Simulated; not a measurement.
Consider the cleavage of the Si–B bond: `OB([SiH3])OCF` + `[OH][Ga]([OH])[Br]` → `[OH][Ga]([Br])[O][SiH3]` + `OBOCF`.

Gas-phase electronic energies from the program, PBE0-D4/def2-TZVP geometries. CCSD(T)/CBS is the MP2 limit (def2-TZVPP, def2-QZVPP) plus CCSD(T) − MP2 in def2-TZVPP, frozen cores. Functionals use def2-TZVPP. B3LYP here is the variant with VWN-RPA as its local correlation; programs differ in this. For Br, Ga outer-core shells are correlated without core-valence functions, which leaves a few kJ/mol of doubt a bond. Scalar relativity is left out up to krypton. Each species was taken in one conformer, which may not be the lowest.

`OB([SiH3])OCF`:

```xyz
12

O    -1.310    0.226   -0.937
B    -0.265   -0.261   -0.227
Si    0.301   -2.198   -0.440
O     0.468    0.506    0.657
C     0.356    1.875    0.733
F    -0.950    2.252    1.001
H    -1.593    1.112   -0.680
H     1.703   -2.272   -0.942
H     0.261   -2.894    0.876
H    -0.578   -2.931   -1.389
H     0.974    2.229    1.559
H     0.633    2.355   -0.211
```

`[OH][Ga]([OH])[Br]`:

```xyz
6

O    -0.236   -1.378    0.576
Ga   -0.125    0.297    0.002
O     1.198    0.745   -1.080
Br   -1.631    1.872    0.619
H    -0.983   -1.538    1.159
H     1.777    0.003   -1.277
```

`[OH][Ga]([Br])[O][SiH3]`:

```xyz
9

O     1.272    2.656    0.336
Ga    0.113    1.341    0.550
Br   -1.651    1.600    1.933
O     0.367   -0.165   -0.335
Si   -0.358   -1.624   -0.507
H     1.976    2.426   -0.277
H     0.695   -2.647   -0.732
H    -1.138   -1.983    0.708
H    -1.277   -1.604   -1.676
```

`OBOCF`:

Z-matrix (Å, degrees):
```
C
F 1 1.369
O 1 1.380 2 109.5
H 1 1.092 2 107.8 3 117.9
H 1 1.095 2 107.6 3 -121.4
B 3 1.370 1 120.6 2 -92.0
O 6 1.348 3 119.3 1 175.3
H 6 1.196 3 121.3 1 -5.8
H 7 0.963 6 112.8 3 -1.9
```

CCSD(T)/CBS gives -129.9 kJ/mol.

Another level gave -134.2 kJ/mol. Which?
A. B3LYP-D4/def2-TZVPP
B. B2PLYP/def2-TZVPP
C. PBE0-D4/def2-TZVPP
D. HF/def2-TZVPP

B. B2PLYP -134.2, B3LYP-D4 -129.7, PBE0-D4 -116.5, HF/def2-TZVPP -160.6 kJ/mol.

Largest T1 diagnostic among the species: 0.013.

In def2-TZVPP, CCSD(T) changes the Hartree–Fock value by +30.3 kJ/mol (the triples alone add +4.4 kJ/mol) and MP2 changes it by +22.2 kJ/mol. From PBE to PBE0 (25 % exact exchange), in def2-TZVPP and without D4, ΔE moves by −11.0 kJ/mol.

CCSD(T)/CBS has its own doubt, a few kJ/mol and more with outer-core shells, so smaller differences from it don't rank the levels.

Wall-clock times of runs on species here (6 to 12 atoms): PBE0-D4/def2-TZVPP single point (4 runs), 0.9 to 8.5 s each on 2 to 4 threads; MP2/def2-QZVPP single point (4 runs), 3.9 to 31 s each on 2 to 4 threads, plus one NVIDIA H100 GPU for one of the runs; PBE0-D4/def2-TZVP relaxation (4 runs), 7 s to 1.9 min each on 2 to 4 threads, plus one NVIDIA H100 GPU for one of the runs; CCSD(T)/def2-TZVPP single point (4 runs), 3.8 s to 3.5 min each on 2 to 4 threads, plus one NVIDIA H100 GPU for one of the runs. They ran on various AMD EPYC, Arm Neoverse and Intel Xeon processors. The hosts and some GPUs were shared, and the program was a development build.
